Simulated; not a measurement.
Species: CH₅OSi, charge 0, doublet. CH5OSi (SMILES [SiH3]O[CH2], doublet).
B3LYP-D3(BJ)/def2-TZVP minimum from the program:
```xyz
8

Si     0.9854    -0.1638     0.1729
O     -0.4835     0.0664    -0.5694
C     -1.6477     0.3267     0.0772
H      1.8988    -0.6374    -0.8827
H      1.4729     1.1052     0.7595
H      0.8488    -1.1727     1.2506
H     -2.4991     0.5079    -0.5608
H     -1.7624    -0.0010     1.1038
```
Charge 0, spin multiplicity 2.

Total energies in hartree. Radicals and triplets start from unrestricted determinants; spin-orbit coupling is neglected. Correlated methods leave the cores frozen. No relativity. Where a partner has so few electrons that a lower coupled-cluster level is exact, that level stands in.

```tsv
species	HF/cc-pV(T+d)Z	CCSD(T)/cc-pV(T+d)Z	HF/cc-pV(Q+d)Z	CCSD(T)/cc-pV(Q+d)Z	CCSD(T)/cc-pV(D+d)Z	CCSDT(Q)/cc-pV(D+d)Z
1: CH5OSi (SMILES [CH2]O[SiH3], doublet)	-404.61498	-405.17915	-404.62828	-405.22737	-405.01479	-405.01657
2: Si (triplet)	-288.85649	-288.93344	-288.85845	-288.93781	-288.91643	-288.91690
3: O (triplet)	-74.81176	-74.97396	-74.81729	-74.99357	-74.90995	-74.91013
4: C (triplet)	-37.69157	-37.78076	-37.69331	-37.78654	-37.76038	-37.76071
5: H (doublet)	-0.49981	-0.49981	-0.49995	-0.49995	-0.49928	-0.49928
```

**Question.** Work out the atomisation energy (electronic, to ground-state atoms) in kcal/mol: take Hartree-Fock from cc-pV(Q+d)Z, extrapolate the CCSD(T) correlation energy as X^-3 (X = 3, 4), and add CCSDT(Q) - CCSD(T) in cc-pV(D+d)Z. 1 hartree = 627.51 kcal/mol.

**Answer.** 
Species 1: correlation (64·(-0.59909) - 27·(-0.56417))/37 = -0.62457; step -0.00178; E1 = -404.62828 + (-0.62457) + (-0.00178) = -405.25463
Species 2: correlation (64·(-0.07936) - 27·(-0.07695))/37 = -0.08112; step -0.00047; E2 = -288.85845 + (-0.08112) + (-0.00047) = -288.94004
Species 3: correlation (64·(-0.17628) - 27·(-0.16220))/37 = -0.18655; step -0.00018; E3 = -74.81729 + (-0.18655) + (-0.00018) = -75.00402
Species 4: correlation (64·(-0.09323) - 27·(-0.08919))/37 = -0.09618; step -0.00033; E4 = -37.69331 + (-0.09618) + (-0.00033) = -37.78982
Species 5: correlation (64·(0.00000) - 27·(0.00000))/37 = 0.00000; step +0.00000; E5 = -0.49995 + (0.00000) + (+0.00000) = -0.49995
-1·E1 +1·E2 +1·E3 +1·E4 +5·E5 = 1.02100 hartree = 640.7 kcal/mol.
